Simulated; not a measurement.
The numbers below are computed, except where a source is named.
Problem. Species: Pa38+. Configuration: [Kr] 4d10 4f7. Code: a radial shooting solver on a logarithmic mesh with Libxc functionals. Model: scalar-relativistic Kohn-Sham, PBE, spin-unpolarised, spherical densities, point nucleus. Some entries of the table are withheld. Estimate them.

orbital  occ.  eigenvalue (eV)  r(max) (bohr)  <r> (bohr)
1s          2        -114501.6       0.008273     0.01386
2s          2        -22487.89        0.04907         (1)
2p          6        -18979.53        0.04184     0.05411
3s          2        -6710.321         0.1386      0.1497
3p          6        -5731.894         0.1411      0.1536
3d         10        -4878.287         0.1153      0.1395
4s          2        -2653.943            (2)      0.3151
4p          6        -2318.642            (3)         (4)
4d         10        -1986.765            (5)      0.3393
4f          7        -1652.088         0.2709      0.3204

Solution. 
(1) 2s <r> (bohr): 0.05820
(2) 4s r(max) (bohr): 0.3039
(3) 4p r(max) (bohr): 0.3220
(4) 4p <r> (bohr): 0.3345
(5) 4d r(max) (bohr): 0.3210

The calculation behind this needed 0.13 s of wall time on one thread (processor not recorded).
